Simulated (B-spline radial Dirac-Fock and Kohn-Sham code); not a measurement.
The computed values come from a radial atomic solver: relativistic Hartree-Fock (Dirac-Fock) wave functions, averaged over the configuration.

Question: This computed X-ray form factor belongs to an atom or ion in its tabulated ground configuration. Which?

```csv
sin θ/λ (Å⁻¹),f₀
0.2,25.471
0.25,25.180
0.35,24.428
0.5,22.932
0.7,20.459
1.1,15.091
1.6,9.877
1.8,8.495
3.5,4.326
```

Answer: Sb²⁵⁺, with 26 electrons in [Ar] 3d8. f₀ tends to the number of electrons as s goes to zero, which the first rows give only roughly, and the rate of fall reflects the nuclear charge, 51.

Question: This computed X-ray form factor belongs to an atom or ion in its tabulated ground configuration. Which?

```
sin θ/λ (Å⁻¹)     f₀
         0.15  1.998
          0.2  1.996
         0.35  1.989
         0.45  1.981
          0.5  1.977
          0.7  1.955
          0.8  1.942
          3.5  1.212
            6  0.597
```

Answer: Ti²⁰⁺, with 2 electrons in 1s2. f₀ tends to the number of electrons as s goes to zero, which the first rows give only roughly, and the rate of fall reflects the nuclear charge, 22.

Question: This computed X-ray form factor belongs to an atom or ion in its tabulated ground configuration. Which?

```
sin θ/λ (Å⁻¹)      f₀
          0.3  19.668
          0.4  17.599
          1.2   6.886
          1.4   6.117
          1.8   5.010
            3   2.457
          3.5   1.891
            4   1.551
            5   1.212
```

Answer: Ge⁹⁺, with 23 electrons in [Ar] 3d5. f₀ tends to the number of electrons as s goes to zero, which the first rows give only roughly, and the rate of fall reflects the nuclear charge, 32.

Question: This computed X-ray form factor belongs to an atom or ion in its tabulated ground configuration. Which?

```tsv
sin θ/λ (Å⁻¹)	f₀
0.1	2.000
0.3	1.997
0.35	1.996
0.4	1.995
0.6	1.989
1.4	1.939
1.6	1.922
1.8	1.901
2	1.879
```

Answer: Rb³⁵⁺, with 2 electrons in 1s2. f₀ tends to the number of electrons as s goes to zero, which the first rows give only roughly, and the rate of fall reflects the nuclear charge, 37.

Question: This computed X-ray form factor belongs to an atom or ion in its tabulated ground configuration. Which?

| sin θ/λ (Å⁻¹) | f₀ |
| --- | --- |
| 0.04 | 23.998 |
| 0.12 | 23.978 |
| 0.15 | 23.965 |
| 0.19 | 23.944 |
| 0.23 | 23.918 |
| 0.67 | 23.321 |
| 0.83 | 22.969 |
| 1.93 | 19.120 |
| 2.39 | 17.112 |

Answer: Ds⁸⁶⁺, with 24 electrons in [Ar] 3d6. f₀ tends to the number of electrons as s goes to zero, which the first rows give only roughly, and the rate of fall reflects the nuclear charge, 110.
